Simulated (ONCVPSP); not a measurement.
**Pseudopotential generation for polonium (Po): ONCV, PBEsol, scalar-relativistic.**

Po (Z = 84), optimised norm-conserving Vanderbilt (ONCV), made with ONCVPSP 4.0.1 (PBEsol, scalar-relativistic). Core [Xe] 4f14 5d10, reference 6s2 6p3.75 (charge +0.25). Waves: 6s: rc 1.55 bohr, ncon 4, nbas 8, qcut 3.6 1/bohr, local; 6p: rc 2.00 bohr, ncon 3, nbas 6, qcut 3.8 1/bohr, 2 projectors, debl 3.5 Ha. Local part: the s channel. Core correction: polynomial model core, fcfact 0.45.

All-electron outer shells of the reference configuration (PBEsol, scalar-relativistic, ld1.x):

```csv
shell,level (eV),outermost node (bohr),outermost maximum (bohr)
5p,-108.16,0.47,0.83
5d,-35.21,0.50,0.99
6s,-18.89,0.96,1.79
6p,-7.40,1.11,2.30
```

(1) Estimate the cutoffs (Ha) at which the residual kinetic energy of the hardest occupied pseudo-wave falls to 1 and 0.1 mHa per electron.

(2) Does the potential have ghost states?

(3) Which valence shell sets the plane-wave cutoff?

(4) Tests: 6s2 6p4; 6s2 6p3; 6s2 6p2; 6s2 6p0. Which has the largest error in its energy relative to the reference configuration, and how large is it?

## Answers

(1) 61 Ha and 76 Ha.

(2) No bound ghost flagged; no localised positive-energy state flagged.

(3) 6s: 61 Ha for 1 mHa per electron, against 6 Ha for 6p.

(4) 6s2 6p0, with -433 meV (all-electron minus pseudo) on +84.86 eV.

Run time: the ONCVPSP run behind this took 3.9 s (wall time) on one thread (processor not recorded).
